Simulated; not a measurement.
Task: These are the eigenvalues of the occupied orbitals of an atom or ion with whole-number occupations (eV). Calculated with a radial shooting solver on a logarithmic mesh with Libxc functionals: Dirac Kohn-Sham, exchange-only PBE, spin-unpolarised, spherical densities, finite nucleus; Fermi nuclear charge, rms radius of each element as measured or else 0.836 A^(1/3) + 0.57 fm.

1s1/2: -125970.9
2s1/2: -26963.35
2p1/2: -26209.98
2p3/2: -21926.11
3s1/2: -9629.168
3p1/2: -9293.007
3p3/2: -8254.859
3d3/2: -7738.241
3d5/2: -7525.830
4s1/2: -4788.411

Which element is it, and in what charge state? The configuration may be excited. Open shells, if any, fill j = l - 1/2 first.

Result: Z = 94, plutonium, charge +64: Pu64+ in [Ar] 3d10 4s2. The list shows which subshells hold electrons but not how many an open one holds; the 1s level, -4629.3 hartree, gives Z - s = 96.2 by -(Z - s)^2/2, which with screening and relativity narrows Z to a few neighbours, and the depths of the outer levels then fix element, charge and occupations together.

Run time: the run behind this took 0.11 s of wall time on one thread (processor not recorded).
